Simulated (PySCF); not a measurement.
How the method moves the HOMO and LUMO of `CN(C)[SiH2][SeH]`

Compound: C₂H₉NSeSi.
Z-matrix (Å and degrees, PBE0-D3(BJ)/def2-SVP geometry), rows numbered from 1:
```
C 
N   1  1.4409
C   2  1.4417  1  114.73
Si  2  1.7260  1  122.83  3  -170.18
Se  4  2.2955  2  109.76  1  -136.27
H   1  1.1063  2  110.96  3   -57.03
H   1  1.1081  2  112.48  3    63.11
H   1  1.1000  2  110.70  3  -176.53
H   3  1.1081  2  112.58  1   -67.36
H   3  1.1056  2  110.79  1    52.99
H   3  1.1007  2  110.41  1   171.58
H   4  1.4989  2  115.98  1   105.95
H   4  1.4907  2  105.64  1   -15.78
H   5  1.4696  4   93.14  2  -128.03
```

Basis pcSseg-1 throughout (PySCF), one geometry. One conformer (not necessarily the lowest) at the PBE0-D3(BJ)/def2-SVP geometry, without solvent, vibrations or thermal averaging. The calculation is non-relativistic, for selenium too.

Problem. How do the orbital energies, the gap and the dipole change with the method?

Solution. 
| method | kind | HOMO (eV) | LUMO (eV) | gap (eV) | μ (D) | SCF cycles |
| --- | --- | --- | --- | --- | --- | --- |
| BLYP | GGA | -5.06 | -0.61 | 4.45 | 1.52 | 13 |
| PBE | GGA | -5.20 | -0.73 | 4.47 | 1.59 | 13 |
| OPBE | GGA | -5.20 | -0.62 | 4.58 | 1.66 | 12 |
| B97-D | GGA | -5.20 | -0.66 | 4.54 | 1.62 | 13 |
| LDA | LDA | -5.28 | -0.88 | 4.40 | 1.64 | 13 |
| KT2 | GGA | -5.29 | -0.80 | 4.48 | 1.55 | 13 |
| BP86 | GGA | -5.31 | -0.80 | 4.51 | 1.64 | 13 |
| KT3 | GGA | -5.31 | -0.77 | 4.55 | 1.50 | 13 |
| B97-2 | global hybrid | -6.24 | 0.10 | 6.34 | 1.68 | 12 |
| B3LYP | global hybrid | -6.25 | -0.08 | 6.17 | 1.60 | 12 |
| PBE0 | global hybrid | -6.47 | 0.14 | 6.61 | 1.69 | 11 |
| mPW1PW91 | global hybrid | -6.51 | 0.13 | 6.64 | 1.71 | 11 |
| BHandHLYP | global hybrid | -7.65 | 1.06 | 8.72 | 1.69 | 10 |
| CAM-B3LYP | range-separated hybrid | -7.79 | 1.22 | 9.01 | 1.66 | 11 |
| wB97X-D | range-separated hybrid | -8.32 | 1.93 | 10.25 | 1.76 | 11 |
| LC-wPBE | range-separated hybrid | -9.13 | 2.39 | 11.52 | 1.82 | 13 |
| HF | Hartree–Fock | -9.42 | 3.39 | 12.82 | 1.85 | 10 |

The HOMO spans 4.36 eV, from BLYP down to HF, and the gap runs from 4.40 eV (LDA) to 12.82 eV (HF). Over the methods BLYP (0 %), PBE (0 %), OPBE (0 %), B97-D (0 %), LDA (0 %), KT2 (0 %), BP86 (0 %), KT3 (0 %), B97-2 (21 %), B3LYP (20 %), PBE0 (25 %), mPW1PW91 (25 %), BHandHLYP (50 %), HF (100 %), a straight line through the gap against the share of exact exchange rises by 0.83 eV for each 10 % (correlation coefficient 1.000). The dipole ranges from 1.50 D (KT3) to 1.85 D (HF). This basis has no diffuse functions.

Run times: 17 timed runs behind this (inputs of 14 atoms) took 12 to 44 s of wall time each (median 31 s), on one thread of Intel Xeon Platinum 8259CL. For example: HF/pcSseg-1 NMR shielding, 12 s; mPW1PW91/pcSseg-1 NMR shielding, 22 s; LDA/pcSseg-1 NMR shielding, 29 s; BP86/pcSseg-1 NMR shielding, 34 s; PBE/pcSseg-1 NMR shielding, 34 s; LC-wPBE/pcSseg-1 NMR shielding, 44 s. This isn't a like-for-like benchmark. The hosts were shared with other jobs.
